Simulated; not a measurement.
# Nudged elastic band run: F$_{3}$H$_{5}$OSi$_{2}$

input.yaml

```yaml
crystal:
  periodic: [false, false, false]
  atoms:
    - { symbol: Si, position_ang: [-0.257564, 0.532166, 0.006174] }
    - { symbol: O, position_ang: [-0.851476, 0.670047, 1.50976] }
    - { symbol: Si, position_ang: [-1.416735, -0.15382, 2.873988] }
    - { symbol: H, position_ang: [-2.524895, -1.084777, 2.474668] }
    - { symbol: H, position_ang: [-0.29146, -0.932597, 3.489244] }
    - { symbol: H, position_ang: [-1.921206, 0.882184, 3.829978] }
    - { symbol: F, position_ang: [1.106176, 1.371869, -0.145617] }
    - { symbol: F, position_ang: [-1.306742, 1.086018, -1.081318] }
    - { symbol: F, position_ang: [0.061341, -1.009885, -0.360546] }
    - { symbol: H, position_ang: [1.163477, -2.692193, 1.072516] }
    - { symbol: H, position_ang: [1.476183, -3.137715, 1.615055] }
basis:
  gaussian: { orbitals: def2-SVP }
hamiltonian:
  xc: pbe
neb:
  order_check: false
  images: 5
  f_tol: 0.03
  max_iterations: 60
  final_atoms:
    - { symbol: Si, position_ang: [0.1104753, -0.4170956, -0.40474576] }
    - { symbol: O, position_ang: [0.05728731, -0.85989681, 2.126076] }
    - { symbol: Si, position_ang: [-1.28109469, -0.44516819, 3.09802997] }
    - { symbol: H, position_ang: [-2.43460512, -1.20326013, 2.52243671] }
    - { symbol: H, position_ang: [-1.02945771, -0.87974196, 4.51701712] }
    - { symbol: H, position_ang: [-1.54673051, 1.03384685, 3.0885142] }
    - { symbol: F, position_ang: [1.42515222, 0.32247202, 0.21512194] }
    - { symbol: F, position_ang: [-1.24738403, 0.35208863, 0.05707611] }
    - { symbol: F, position_ang: [0.2118364, -0.10144087, -1.99577917] }
    - { symbol: H, position_ang: [0.08605707, -1.88578785, -0.26883177] }
    - { symbol: H, position_ang: [0.88556276, -0.3847191, 2.32898664] }
  initial_path:
    images:
      - { positions_ang: [[-0.257564, 0.532166, 0.006174], [-0.851476, 0.670047, 1.50976], [-1.416735, -0.15382, 2.873988], [-2.524895, -1.084777, 2.474668], [-0.29146, -0.932597, 3.489244], [-1.921206, 0.882184, 3.829978], [1.106176, 1.371869, -0.145617], [-1.306742, 1.086018, -1.081318], [0.061341, -1.009885, -0.360546], [1.163477, -2.692193, 1.072516], [1.476183, -3.137715, 1.615055]] }
      - { positions_ang: [[-0.18374929, 0.35490648, 0.00057194], [-0.57505993, 0.45953519, 1.67949408], [-1.37845743, -0.24664622, 2.9161112], [-2.4088457, -1.16879659, 2.4031067], [-0.45566464, -0.99368181, 3.72015845], [-1.96700616, 0.83682084, 3.69104795], [1.22298753, 0.94298222, -0.28109422], [-1.16092787, 1.13657466, -0.90680423], [-0.19408751, -1.12374526, -0.4104529], [1.09990644, -2.2357942, 0.90248791], [1.23800357, -2.43085831, 1.56927512]] }
      - { positions_ang: [[-0.10993458, 0.17764697, -0.00503013], [-0.29864387, 0.24902339, 1.84922816], [-1.34017986, -0.33947244, 2.9582344], [-2.2927964, -1.25281617, 2.33154541], [-0.61986928, -1.05476663, 3.95107289], [-2.01280633, 0.79145767, 3.5521179], [1.33979905, 0.51409545, -0.41657144], [-1.01511375, 1.18713132, -0.73229046], [-0.44951601, -1.23760552, -0.4603598], [1.03633588, -1.77939541, 0.73245983], [0.99982414, -1.72400163, 1.52349525]] }
      - { positions_ang: [[-0.03611987, 0.00038745, -0.01063219], [-0.0222278, 0.03851158, 2.01896224], [-1.30190229, -0.43229866, 3.0003576], [-2.1767471, -1.33683576, 2.25998411], [-0.78407392, -1.11585144, 4.18198734], [-2.05860649, 0.74609451, 3.41318784], [1.45661058, 0.08520867, -0.55204866], [-0.86929962, 1.23768799, -0.55777669], [-0.70494452, -1.35146578, -0.5102667], [0.97276532, -1.32299661, 0.56243174], [0.76164472, -1.01714494, 1.47771537]] }
      - { positions_ang: [[0.01274519, -0.13877357, -0.14200338], [0.00427724, -0.26095788, 2.05466683], [-1.29496642, -0.4365885, 3.03291506], [-2.26269977, -1.29231055, 2.34746831], [-0.86586852, -1.03714828, 4.29366393], [-1.88798117, 0.84201196, 3.3049633], [1.44612446, 0.16429645, -0.29632513], [-0.99532776, 0.9424882, -0.35282575], [-0.39935088, -0.93479081, -1.00543752], [0.67719591, -1.51059369, 0.2853439], [0.80295073, -0.80633633, 1.76147246]] }
      - { positions_ang: [[0.06161024, -0.27793458, -0.27337457], [0.03078227, -0.56042735, 2.09037141], [-1.28803056, -0.44087834, 3.06547252], [-2.34865244, -1.24778534, 2.43495251], [-0.94766311, -0.95844512, 4.40534053], [-1.71735584, 0.9379294, 3.19673875], [1.43563834, 0.24338424, -0.04060159], [-1.1213559, 0.64728841, -0.14787482], [-0.09375724, -0.51811584, -1.50060835], [0.38162649, -1.69819077, 0.00825606], [0.84425675, -0.59552771, 2.04522955]] }
      - { positions_ang: [[0.1104753, -0.4170956, -0.40474576], [0.05728731, -0.85989681, 2.126076], [-1.28109469, -0.44516819, 3.09802997], [-2.43460512, -1.20326013, 2.52243671], [-1.02945771, -0.87974196, 4.51701712], [-1.54673051, 1.03384685, 3.0885142], [1.42515222, 0.32247202, 0.21512194], [-1.24738403, 0.35208863, 0.05707611], [0.2118364, -0.10144087, -1.99577917], [0.08605707, -1.88578785, -0.26883177], [0.88556276, -0.3847191, 2.32898664]] }
```

Run as:

```bash
$ dft run input.yaml --threads 4 --pin off --max-ram 5120MiB --backend cpu --events-out ev --progress --plain --runs-dir out
```

Output, in part (warnings, iteration lines, the closing report on the highest movable image, with atoms numbered from 0):

```
NEB end point (image 0): max|allowed force component| = 1.163e-2 eV/Å (the criterion of neb.relax_end_points is 1.000e-2)
NEB end point (image 6): max|allowed force component| = 2.687e-2 eV/Å (the criterion of neb.relax_end_points is 1.000e-2)
NEB iter   1: max|band force component| = 3.250e1 eV/Å  barrier→ = 10.0132 eV  barrier← = 9.3313 eV  Δτ_max = 0.2000 Å  (188 SCF iters)
NEB iter   2: max|band force component| = 1.160e1 eV/Å  barrier→ = 3.9007 eV  barrier← = 3.2188 eV  Δτ_max = 0.2000 Å  (159 SCF iters)
NEB iter   3: max|band force component| = 6.000e0 eV/Å  barrier→ = 2.1794 eV  barrier← = 1.4975 eV  Δτ_max = 0.1989 Å  (162 SCF iters)
NEB iter   4: max|band force component| = 1.716e0 eV/Å  barrier→ = 1.5399 eV  barrier← = 0.8581 eV  Δτ_max = 0.1974 Å  (148 SCF iters)
NEB iter   5: max|band force component| = 8.477e-1 eV/Å  barrier→ = 1.3230 eV  barrier← = 0.6412 eV  Δτ_max = 0.2000 Å  (145 SCF iters)
NEB iter   6: max|band force component| = 1.206e0 eV/Å  barrier→ = 1.2449 eV  barrier← = 0.5631 eV  Δτ_max = 0.1002 Å  (148 SCF iters)
NEB iter   7: max|band force component| = 7.411e-1 eV/Å  barrier→ = 1.2393 eV  barrier← = 0.5575 eV  Δτ_max = 0.1004 Å  (140 SCF iters)
NEB iter   8: max|band force component| = 4.203e-1 eV/Å  barrier→ = 1.2408 eV  barrier← = 0.5590 eV  CI = image 4  Δτ_max = 0.2000 Å  (140 SCF iters)
NEB iter   9: max|band force component| = 1.846e0 eV/Å  barrier→ = 1.4260 eV  barrier← = 0.7442 eV  CI = image 4  Δτ_max = 0.1000 Å  (149 SCF iters)
NEB iter  10: max|band force component| = 2.163e0 eV/Å  barrier→ = 1.6227 eV  barrier← = 0.9409 eV  CI = image 4  Δτ_max = 0.2000 Å  (142 SCF iters)
NEB iter  11: max|band force component| = 1.227e0 eV/Å  barrier→ = 1.8725 eV  barrier← = 1.1907 eV  CI = image 4  Δτ_max = 0.2000 Å  (155 SCF iters)
NEB iter  12: max|band force component| = 7.764e-1 eV/Å  barrier→ = 1.8729 eV  barrier← = 1.1911 eV  CI = image 4  Δτ_max = 0.1486 Å  (141 SCF iters)
NEB iter  13: max|band force component| = 4.206e-1 eV/Å  barrier→ = 1.8775 eV  barrier← = 1.1956 eV  CI = image 4  Δτ_max = 0.0787 Å  (142 SCF iters)
NEB iter  14: max|band force component| = 8.152e-1 eV/Å  barrier→ = 1.8751 eV  barrier← = 1.1933 eV  CI = image 4  Δτ_max = 0.0400 Å  (141 SCF iters)
NEB iter  15: max|band force component| = 3.960e-1 eV/Å  barrier→ = 1.8572 eV  barrier← = 1.1753 eV  CI = image 4  Δτ_max = 0.0677 Å  (143 SCF iters)
NEB iter  16: max|band force component| = 1.789e-1 eV/Å  barrier→ = 1.8498 eV  barrier← = 1.1679 eV  CI = image 4  Δτ_max = 0.0447 Å  (142 SCF iters)
NEB iter  17: max|band force component| = 7.184e-2 eV/Å  barrier→ = 1.8464 eV  barrier← = 1.1645 eV  CI = image 4  Δτ_max = 0.0799 Å  (142 SCF iters)
NEB iter  18: max|band force component| = 1.452e-1 eV/Å  barrier→ = 1.8401 eV  barrier← = 1.1582 eV  CI = image 4  Δτ_max = 0.0399 Å  (143 SCF iters)
NEB iter  19: max|band force component| = 1.352e-1 eV/Å  barrier→ = 1.8385 eV  barrier← = 1.1566 eV  CI = image 4  Δτ_max = 0.0797 Å  (144 SCF iters)
NEB iter  20: max|band force component| = 6.163e-2 eV/Å  barrier→ = 1.8377 eV  barrier← = 1.1559 eV  CI = image 4  Δτ_max = 0.0492 Å  (142 SCF iters)
NEB iter  21: max|band force component| = 3.676e-2 eV/Å  barrier→ = 1.8366 eV  barrier← = 1.1548 eV  CI = image 4  Δτ_max = 0.0441 Å  (141 SCF iters)
NEB iter  22: max|band force component| = 4.168e-2 eV/Å  barrier→ = 1.8358 eV  barrier← = 1.1539 eV  CI = image 4  Δτ_max = 0.0221 Å  (140 SCF iters)
NEB iter  23: max|band force component| = 3.018e-2 eV/Å  barrier→ = 1.8353 eV  barrier← = 1.1534 eV  CI = image 4  Δτ_max = 0.0221 Å  (145 SCF iters)
NEB iter  24: max|band force component| = 2.863e-2 eV/Å  barrier→ = 1.8349 eV  barrier← = 1.1531 eV  CI = image 4  Δτ_max = 0.0114 Å  (143 SCF iters)
NEB iter  25: max|band force component| = 2.863e-2 eV/Å  barrier→ = 1.8347 eV  barrier← = 1.1529 eV  CI = image 4  Δτ_max = 0.0092 Å  (30 SCF iters)
NEB iter  26: max|band force component| = 2.863e-2 eV/Å  barrier→ = 1.8345 eV  barrier← = 1.1527 eV  CI = image 4  Δτ_max = 0.0000 Å  (166 SCF iters)
Total energy: -26007.43992547 eV, -955.7557887851 hartree
Atom 0 at     0.099581    -0.278424     0.046720 Å, force    -0.012220    -0.007750     0.006757 eV/Å
Atom 1 at    -0.153076    -0.699639     1.796131 Å, force    -0.002787    -0.008626    -0.002332 eV/Å
Atom 2 at    -1.380563    -0.335618     2.977073 Å, force     0.001233     0.004625     0.003592 eV/Å
Atom 3 at    -2.693472    -0.832633     2.464125 Å, force    -0.000064    -0.000525     0.000268 eV/Å
Atom 4 at    -0.955458    -1.080177     4.204294 Å, force     0.000048     0.000333     0.000033 eV/Å
Atom 5 at    -1.387871     1.140854     3.208310 Å, force    -0.000260    -0.000364    -0.001096 eV/Å
Atom 6 at     1.179159     0.868366    -0.355674 Å, force     0.001659     0.003351    -0.008662 eV/Å
Atom 7 at    -1.261850     0.655589     0.077042 Å, force     0.005316     0.001834     0.003154 eV/Å
Atom 8 at    -0.349935    -1.318892    -1.119904 Å, force     0.007856     0.003823    -0.002739 eV/Å
Atom 9 at     1.347555    -1.313659     0.491656 Å, force     0.004259     0.002447    -0.002760 eV/Å
Atom 10 at     0.793029    -1.274471     1.494129 Å, force    -0.005041     0.000853     0.003786 eV/Å
Dipole moment:    -0.103324    -0.233530     0.827690 e Å
```

It converged. The band force fell under the threshold earlier too, but the program's further tests of the path sent the band on. Neighbouring images differ by up to 1.7 eV, so the band resolves the path poorly. A vibrational analysis at the climbing image gives one clearly imaginary mode, 1089i cm⁻¹: a first-order saddle point. The orbitals stay closed-shell, which can raise the energy where a bond breaks towards radicals; this wasn't checked here.

Final band (atoms are numbered from 1 in the order of the input):

```json
{"image": "0", "path coordinate (Å)": "0.00", "energy (eV)": "0.00", "Si1–O2 (Å)": "1.62", "H10–H11 (Å)": "0.77", "Si1–H10 (Å)": "3.68"}
{"image": "1", "path coordinate (Å)": "1.24", "energy (eV)": "0.01", "Si1–O2 (Å)": "1.62", "H10–H11 (Å)": "0.77", "Si1–H10 (Å)": "3.42"}
{"image": "2", "path coordinate (Å)": "2.48", "energy (eV)": "0.02", "Si1–O2 (Å)": "1.62", "H10–H11 (Å)": "0.77", "Si1–H10 (Å)": "3.23"}
{"image": "3", "path coordinate (Å)": "3.71", "energy (eV)": "0.17", "Si1–O2 (Å)": "1.64", "H10–H11 (Å)": "0.77", "Si1–H10 (Å)": "2.67"}
{"image": "4", "path coordinate (Å)": "4.95", "energy (eV)": "1.83", "Si1–O2 (Å)": "1.82", "H10–H11 (Å)": "1.15", "Si1–H10 (Å)": "1.68"}
{"image": "5", "path coordinate (Å)": "6.60", "energy (eV)": "0.91", "Si1–O2 (Å)": "2.26", "H10–H11 (Å)": "2.16", "Si1–H10 (Å)": "1.49"}
{"image": "6", "path coordinate (Å)": "8.24", "energy (eV)": "0.68", "Si1–O2 (Å)": "2.57", "H10–H11 (Å)": "3.11", "Si1–H10 (Å)": "1.48"}
```

Run time: 2.2 min on 4 threads of Arm Neoverse V2, on a shared host, peak memory 0.17 GiB.
